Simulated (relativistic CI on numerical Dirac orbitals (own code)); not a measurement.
Slater and spin-orbit integrals, Fr47+

Method of calculation: Dirac-Coulomb-Breit CI, separate exchange-only KLI orbitals for each configuration, QED by a radiative potential, unscaled Slater integrals (own radial code, finite nucleus).

Slater integrals F^k, G^k are unscaled and averaged over j, outside the closed core [Ar] 3d10; ζ comes from projecting the Hamiltonian with its Breit term on Σ l·s of the shell.

- 4s²4p⁶4d⁴: F^2(4d,4d) = 298960, F^4(4d,4d) = 203740, ζ(4d) = 140260 cm⁻¹; <r>(4d) = 0.334, <r^2>(4d) = 0.1277 (bohr units).
- 4s²4p⁶4d³4f: F^2(4d,4d) = 298780, F^4(4d,4d) = 203620, ζ(4d) = 140110, F^2(4d,4f) = 302100, F^4(4d,4f) = 196010, G^1(4d,4f) = 296740, G^3(4d,4f) = 208900, G^5(4d,4f) = 154820, ζ(4f) = 28035 cm⁻¹; <r>(4d) = 0.3342, <r^2>(4d) = 0.1278, <r>(4f) = 0.308, <r^2>(4f) = 0.1071 (bohr units).
- 4s²4p⁵4d⁵: ζ(4p) = 1.1464e+06, F^2(4d,4d) = 298890, F^4(4d,4d) = 203690, F^2(4p,4d) = 298740, G^1(4p,4d) = 368210, G^3(4p,4d) = 236320, ζ(4d) = 139830 cm⁻¹; <r>(4p) = 0.3342, <r^2>(4p) = 0.1267, <r>(4d) = 0.334, <r^2>(4d) = 0.1277 (bohr units).

Problem. Give the Racah parameters of the d shell in 4s²4p⁶4d⁴.

Solution. B = F²/49 − 5F⁴/441 = 3791 cm⁻¹ and C = 35F⁴/441 = 16170 cm⁻¹.

Averages of the first 10 configurations, taken without configuration mixing, which lowers the lowest level and can move excited configurations by several eV; other configurations of the list can lie among them:

```json
{"Configuration": "4s²4p⁶4d⁴", "Parity": "even", "States": "210", "Average energy above the lowest level (eV)": "108.5"}
{"Configuration": "4s²4p⁶4d³4f", "Parity": "odd", "States": "1680", "Average energy above the lowest level (eV)": "388.8"}
{"Configuration": "4s²4p⁵4d⁵", "Parity": "odd", "States": "1512", "Average energy above the lowest level (eV)": "427.2"}
{"Configuration": "4s4p⁶4d⁵", "Parity": "even", "States": "504", "Average energy above the lowest level (eV)": "720.6"}
{"Configuration": "4s4p⁶4d⁴4f", "Parity": "odd", "States": "5880", "Average energy above the lowest level (eV)": "998.1"}
{"Configuration": "4s²4p⁶4d³5s", "Parity": "even", "States": "240", "Average energy above the lowest level (eV)": "868.6"}
{"Configuration": "4s²4p⁶4d³5d", "Parity": "even", "States": "1200", "Average energy above the lowest level (eV)": "1140.6"}
{"Configuration": "4s²4p⁶4d³5g", "Parity": "even", "States": "2160", "Average energy above the lowest level (eV)": "1354.2"}
{"Configuration": "4p⁶4d⁶", "Parity": "even", "States": "210", "Average energy above the lowest level (eV)": "1338.4"}
{"Configuration": "4p⁵4d⁷", "Parity": "odd", "States": "720", "Average energy above the lowest level (eV)": "1653.2"}
```

Cost: the calculation behind this took 1.4 s of wall time on one thread of Arm Neoverse V2. The host was shared with other jobs, which can slow a run.
